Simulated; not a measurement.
CH$_{7}$BSiZn (`B[CH]([SiH3])[ZnH]`), relaxed with RKS PBE0-D4/def2-TZVP from a PBE-D4/def2-SVP geometry. The force threshold is 0.005 eV/Å; the program also tests the step.

The species carries charge 0 and has multiplicity 1.

Start:

```xyz
11

B     1.180   -0.855    0.703
C     0.591    0.147   -0.279
Si   -0.770    1.310    0.322
Zn   -0.400   -1.266   -1.278
H     0.487   -1.320    1.600
H     2.321   -1.273    0.586
H     1.290    0.607   -1.009
H    -1.515    1.958   -0.821
H    -0.205    2.416    1.173
H    -1.775    0.540    1.139
H    -1.203   -2.265   -2.136
```

```json
{"step": "1", "energy (eV)": "-58112.6180", "largest force (eV/Å)": "0.447", "largest move (Å)": "0.000"}
{"step": "2", "energy (eV)": "-58112.6471", "largest force (eV/Å)": "0.128", "largest move (Å)": "0.024"}
{"step": "3", "energy (eV)": "-58112.6494", "largest force (eV/Å)": "0.150", "largest move (Å)": "0.023"}
{"step": "4", "energy (eV)": "-58112.6511", "largest force (eV/Å)": "0.025", "largest move (Å)": "0.013"}
{"step": "5", "energy (eV)": "-58112.6515", "largest force (eV/Å)": "0.020", "largest move (Å)": "0.027"}
{"step": "6", "energy (eV)": "-58112.6515", "largest force (eV/Å)": "0.023", "largest move (Å)": "0.019"}
{"step": "7", "energy (eV)": "-58112.6516", "largest force (eV/Å)": "0.023", "largest move (Å)": "0.015"}
{"step": "8", "energy (eV)": "-58112.6517", "largest force (eV/Å)": "0.015", "largest move (Å)": "0.012"}
{"step": "9", "energy (eV)": "-58112.6517", "largest force (eV/Å)": "0.007", "largest move (Å)": "0.004"}
{"step": "10", "energy (eV)": "-58112.6517", "largest force (eV/Å)": "0.007", "largest move (Å)": "0.006"}
{"step": "11", "energy (eV)": "-58112.6517", "largest force (eV/Å)": "0.009", "largest move (Å)": "0.015"}
{"step": "12", "energy (eV)": "-58112.6518", "largest force (eV/Å)": "0.003", "largest move (Å)": "0.003"}
```

End:

```xyz
11

B     1.172   -0.847    0.727
C     0.575    0.124   -0.264
Si   -0.760    1.288    0.324
Zn   -0.412   -1.234   -1.320
H     0.502   -1.288    1.624
H     2.296   -1.253    0.611
H     1.269    0.574   -0.982
H    -1.536    1.879   -0.806
H    -0.189    2.422    1.099
H    -1.718    0.548    1.191
H    -1.200   -2.212   -2.205
```

Hardware: 4 threads of an Arm Neoverse V2 on a shared host. Wall time 39 s, peak host memory 0.55 GiB.
